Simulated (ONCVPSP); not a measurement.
## fluorine (F): ONCV pseudisation with PBE, non-relativistic reference atom.

- Element: fluorine
- Generator: ONCVPSP 4.0.1
- Type: optimised norm-conserving Vanderbilt (ONCV)
- Functional: PBE
- Relativity: non-relativistic
- Frozen core: [He]
- Valence charge: 7
- Reference configuration: 2s2 2p5
- Partial waves: 2s: rc 0.70 bohr, ncon 5, nbas 9, qcut 12.1 1/bohr, local; 2p: rc 1.25 bohr, ncon 3, nbas 7, qcut 11.8 1/bohr, 1 projector
- Local potential: the s channel
- Core correction: none

What the tests gave:

```
Cutoffs needed      : 58 Ha and 71 Ha (the cutoffs (Ha) at which the residual kinetic energy of the hardest occupied pseudo-wave falls to 1 and 0.1 mHa per electron)
Ghost test          : no bound ghost flagged; no localised positive-energy state flagged
Configuration tests : 1 of 4 tests not solved or not reliable
```

Generation and tests took about 1.9 s on one core of a shared server CPU.
